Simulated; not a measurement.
Results of a calculation; reference values are marked as such.
The meitnerium ion Mt+, 108 electrons, occupied as [Rn] 5f14 7s2 6d(up 3.25, down 2.75) (fractional occupations, a model configuration).

Level of theory: scalar-relativistic Kohn-Sham, PBEsol, spin-polarised, spherical densities, finite nucleus; Fermi nuclear charge, rms radius 6.02 fm (estimated from 0.836 A^(1/3) + 0.57 fm) (a radial shooting solver on a logarithmic mesh with Libxc functionals).

Energy parts (eV):
total: -1185851.31
kinetic: 1533522.48
electron-nucleus: -3127404.35
Hartree: 425384.40
exchange-correlation: -17353.83

Orbitals (lengths in bohr, moments of r in powers of bohr; <r^-3> diverges for s and p1/2):
| orbital | occ. | eigenvalue (eV) | <r^-3> | <1/r> | <r^2> |
|---|---|---|---|---|---|
| 1s up | 1 | -178425.3 | - | 174.4 | 0.0001549 |
| 1s down | 1 | -178425.3 | - | 174.4 | 0.0001549 |
| 2s up | 1 | -35842.55 | - | 41.20 | 0.002260 |
| 2s down | 1 | -35842.53 | - | 41.20 | 0.002260 |
| 2p up | 3 | -27461.42 | 101800 | 30.22 | 0.002286 |
| 2p down | 3 | -27461.41 | 101800 | 30.22 | 0.002286 |
| 3s up | 1 | -9534.690 | - | 14.79 | 0.01465 |
| 3s down | 1 | -9534.683 | - | 14.79 | 0.01465 |
| 3p up | 3 | -7288.929 | 26460 | 11.81 | 0.01721 |
| 3p down | 3 | -7288.923 | 26460 | 11.81 | 0.01721 |
| 3d up | 5 | -5842.338 | 2420 | 10.68 | 0.01464 |
| 3d down | 5 | -5842.327 | 2420 | 10.68 | 0.01464 |
| 4s up | 1 | -2682.255 | - | 6.477 | 0.06559 |
| 4s down | 1 | -2682.242 | - | 6.477 | 0.06559 |
| 4p up | 3 | -1954.598 | 7583 | 5.344 | 0.08175 |
| 4p down | 3 | -1954.586 | 7583 | 5.344 | 0.08175 |
| 4d up | 5 | -1403.828 | 651.3 | 4.792 | 0.08816 |
| 4d down | 5 | -1403.814 | 651.3 | 4.792 | 0.08816 |
| 4f up | 7 | -880.5005 | 152.6 | 4.439 | 0.08041 |
| 4f down | 7 | -880.4875 | 152.6 | 4.439 | 0.08041 |
| 5s up | 1 | -679.3547 | - | 3.056 | 0.2560 |
| 5s down | 1 | -679.3254 | - | 3.056 | 0.2560 |
| 5p up | 3 | -439.0978 | 2118 | 2.523 | 0.3404 |
| 5p down | 3 | -439.0718 | 2118 | 2.523 | 0.3405 |
| 5d up | 5 | -241.4935 | 158.4 | 2.145 | 0.4427 |
| 5d down | 5 | -241.4671 | 158.4 | 2.146 | 0.4427 |
| 5f up | 7 | -60.3759 | 25.30 | 1.680 | 0.7039 |
| 5f down | 7 | -60.3182 | 25.33 | 1.681 | 0.7029 |
| 6s up | 1 | -122.5167 | - | 1.359 | 1.111 |
| 6s down | 1 | -122.3947 | - | 1.360 | 1.110 |
| 6p up | 3 | -60.9827 | 389.6 | 1.043 | 1.766 |
| 6p down | 3 | -60.7570 | 390.7 | 1.044 | 1.763 |
| 6d up | 3.25 | -15.4393 | 15.32 | 0.6873 | 4.051 |
| 6d down | 2.75 | -15.1573 | 15.30 | 0.6864 | 4.074 |
| 7s up | 1 | -16.5626 | - | 0.5040 | 7.069 |
| 7s down | 1 | -16.3428 | - | 0.5019 | 7.125 |

The highest occupied level is 6d down at -15.157 eV. Summed over all electrons, <r^2> = 71.12 bohr^2, which gives a Langevin (diamagnetic) susceptibility term of -56.3 x 10^-6 cm^3/mol. The spin density at the nucleus is -0.82 e/bohr^3 (1s -0.08, 2s -1.06, 3s 0.36, 4s 0.59, 5s 0.06, 6s -16.20, 7s 15.51).

Cost: the calculation behind this took 0.41 s (wall time) on one thread of Intel Xeon Platinum 8488C. The host was shared with other jobs.
